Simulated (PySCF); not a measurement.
C4H16Al2N2, neutral, multiplicity 1. Atoms are numbered in the order given.

```xyz
24

Al    -1.3938     0.0000     0.0036
Al     1.3938     0.0000     0.0036
N      0.0000    -1.3935    -0.0002
C      0.0000    -2.2292    -1.2130
C      0.0000    -2.2371     1.2072
H     -0.8946    -2.8756    -1.2490
H      0.8946    -2.8756    -1.2490
H      0.0000    -1.5970    -2.1126
H      0.8946    -2.8838     1.2389
H     -0.8946    -2.8838     1.2389
H      0.0000    -1.6107     2.1108
H     -2.1663     0.0000    -1.3916
H     -2.1580     0.0000     1.4033
N      0.0000     1.3935    -0.0002
C      0.0000     2.2292    -1.2130
C      0.0000     2.2371     1.2072
H      0.8946     2.8756    -1.2490
H     -0.8946     2.8756    -1.2490
H      0.0000     1.5970    -2.1126
H     -0.8946     2.8838     1.2389
H      0.8946     2.8838     1.2389
H      0.0000     1.6107     2.1108
H      2.1663     0.0000    -1.3916
H      2.1580     0.0000     1.4033
```
Charge 0, spin multiplicity 1.

The structure is a stationary point at ωB97X-D3(BJ)/def2-SVP. The isomer is the one that the SMILES or the coordinates give; other isomers of the formula were not compared.

Calculation: PySCF with PBE/def2-SVP.

ESP charges are fitted to the potential on shells at 1.4 to 2.0 van der Waals radii. Atomic charges (e):

```csv
atom,meta-Löwdin,ESP fit
Al1,0.45,(withheld)
Al2,0.45,(withheld)
N3,-0.38,0.18
C4,-0.19,(withheld)
C5,-0.19,(withheld)
H6,0.10,(withheld)
H7,0.10,(withheld)
H8,0.12,(withheld)
H9,0.10,(withheld)
H10,0.10,(withheld)
H11,0.12,(withheld)
H12,-0.15,-0.25
H13,-0.15,-0.25
N14,-0.38,0.18
C15,-0.19,(withheld)
C16,-0.19,(withheld)
H17,0.10,(withheld)
H18,0.10,(withheld)
H19,0.12,(withheld)
H20,0.10,(withheld)
H21,0.10,(withheld)
H22,0.12,(withheld)
H23,-0.15,-0.25
H24,-0.15,-0.25
```

Fill in the missing entries. (An estimate is asked for; the answer gives what the named calculation found.)


- Al1, ESP fit: 0.40
- Al2, ESP fit: 0.40
- C4, ESP fit: -0.35
- C5, ESP fit: -0.35
- H6, ESP fit: 0.11
- H7, ESP fit: 0.11
- H8, ESP fit: 0.10
- H9, ESP fit: 0.11
- H10, ESP fit: 0.11
- H11, ESP fit: 0.10
- C15, ESP fit: -0.35
- C16, ESP fit: -0.35
- H17, ESP fit: 0.11
- H18, ESP fit: 0.11
- H19, ESP fit: 0.10
- H20, ESP fit: 0.11
- H21, ESP fit: 0.11
- H22, ESP fit: 0.10
